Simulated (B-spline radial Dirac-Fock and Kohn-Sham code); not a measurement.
**Atomic moscovium: differential elastic cross section for electrons at 3.03 keV**

Calculated with an atomic code on a B-spline grid, using relativistic (Dirac) partial waves in the static field of the Dirac-Fock atom with Furness-McCarthy exchange, without polarisation or absorption potentials.

The run's input, task.json:

```json
{"items": [{
  "Z": 115,
  "q": 0,
  "cfg": [[1, 0, 2], [2, 0, 2], [2, 1, 6], [3, 0, 2], [3, 1, 6], [3, 2, 10], [4, 0, 2], [4, 1, 6], [4, 2, 10], [4, 3, 14], [5, 0, 2], [5, 1, 6], [5, 2, 10], [5, 3, 14], [6, 0, 2], [6, 1, 6], [6, 2, 10], [7, 0, 2], [7, 1, 3]],
  "A": 290,
  "rrms": 6.1036,
  "do": "elastic",
  "energies": [[3030.0, 0]],
  "theta": [5, 10, 15, 20, 25, 30, 35, 40, 45, 50, 55, 60, 65, 70, 75, 80, 85, 90, 95, 100, 105, 110, 115, 120, 125, 130, 135, 140, 145, 150, 155, 160, 165, 170, 175]
}]}
```

Command: `python xray2_run.py task.json out`

```
θ (°)  dσ/dΩ (a₀²/sr)  Sherman function
    5            66.4             0.000
   10            10.2            -0.004
   15            3.21            -0.009
   20            1.51             0.004
   25           0.850             0.034
   30           0.533             0.059
   35           0.350             0.049
   40           0.236            -0.012
   45           0.167            -0.113
   50           0.129            -0.192
   55           0.112            -0.177
   60           0.104            -0.070
   65          0.0989             0.074
   70          0.0894             0.212
   75          0.0737             0.327
   80          0.0533             0.408
   85          0.0332             0.405
   90          0.0195             0.106
   95          0.0172            -0.517
  100          0.0280            -0.591
  105          0.0488            -0.392
  110          0.0727            -0.227
  115          0.0907            -0.111
  120          0.0951            -0.021
  125          0.0826             0.061
  130          0.0564             0.162
  135          0.0260             0.344
  140         0.00494             0.903
  145         0.00735            -0.429
  150          0.0430            -0.278
  155           0.114            -0.173
  160           0.213            -0.114
  165           0.323            -0.075
  170           0.424            -0.046
  175           0.495            -0.022
```

The total elastic cross section is 8.00 a₀², the first transport cross section 1.10 a₀² and the second, weighted with (3/2) sin²θ, 1.17 a₀². The mean deflection is ⟨1 − cos θ⟩ = 0.137, and 5.6 % of the collisions scatter beyond 90°.

On this grid of angles the cross section has minima near 95°, 140°.
